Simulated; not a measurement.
All-electron atom: Ac10+ in [Kr] 4d10 4f14 5s1 5p6 5d10 6s2 (not the ground configuration). All-electron calculation, scalar-relativistic Kohn-Sham, r2SCAN, spin-polarised, spherical densities, finite nucleus; open shells are filled with parallel spins first (spin-orbit coupling, left out, can overturn this in heavy ions); meta-GGA in the generalised Kohn-Sham scheme; Fermi nuclear charge, rms radius 5.6697 fm. Program: a radial shooting solver on a logarithmic mesh with Libxc functionals. Some entries of the table are withheld. Estimate them.

orbital  occ.  eigenvalue (eV)  <r^2> (bohr^2)  r(max) (bohr)
1s up       1        -107262.7       0.0002873       0.008616
1s down     1        -107262.4       0.0002873       0.008616
2s up       1        -19956.43        0.004309        0.05078
2s down     1        -19956.23        0.004309        0.05078
2p up       3        -16787.78        0.003791        0.04302
2p down     3        -16787.57        0.003791        0.04302
3s up       1        -5099.376         0.02757         0.1434
3s down     1        -5099.177         0.02757         0.1434
3p up       3        -4208.501         0.02923         0.1453
3p down     3        -4208.289         0.02923         0.1454
3d up       5        -3392.239         0.02432         0.1188
3d down     5        -3391.997         0.02432         0.1188
4s up       1        -1383.263          0.1284         0.3202
4s down     1        -1382.779          0.1284         0.3203
4p up       3        -1090.542          0.1486         0.3405
4p down     3        -1090.056          0.1485         0.3405
4d up       5        -780.3077          0.1633         0.3442
4d down     5        -779.7342          0.1630         0.3442
4f up       7        -447.1697          0.1675         0.3024
4f down     7        -446.5510          0.1671         0.3024
5s up       1        -405.6620          0.5619         0.6721
5s down     0        -403.3290          0.5638         0.6723
5p up       3        -315.7406          0.7028         0.7429
5p down     3        -313.8666          0.7068         0.7440
5d up       5        -215.3761             (1)            (2)
5d down     5        -214.1665             (3)            (4)
6s up       1        -158.9181           2.233          1.369
6s down     1        -158.7063           2.238          1.371

Answer. 
(1) 5d up <r^2> (bohr^2): 0.9544
(2) 5d up r(max) (bohr): 0.8402
(3) 5d down <r^2> (bohr^2): 0.9620
(4) 5d down r(max) (bohr): 0.8424

Time and hardware: the run behind this took 0.34 s of wall time on one thread (processor not recorded).
